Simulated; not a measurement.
Results of a calculation; reference values are marked as such.
Q: Coulomb parameter of the 5d shell of the lutetium ion Lu+ in the model configuration [Xe] 4f14 5d1 6s1, as a second difference U = [E(n + 1) + E(n - 1) - 2 E(n)] / (1)^2 with all orbitals relaxed. "Bare": the charge of the atom changes with n. "Screened": the 6s shell takes up the change at fixed total charge, which measures U(5d,5d) + U(6s,6s) - 2 U(5d,6s). Level of theory: scalar-relativistic Kohn-Sham, BLYP, spin-unpolarised, spherical densities, point nucleus (a radial shooting solver on a logarithmic mesh with Libxc functionals). Estimate both.

A: U(bare) = 7.846 eV, U(screened by 6s) = 0.452 eV, against the Slater integral F0(5d,5d) = 9.893 eV with frozen orbitals.

Cost: 5 timed runs behind this took 0.22 to 0.25 s of wall time each (median 0.23 s), on one thread (processor not recorded).
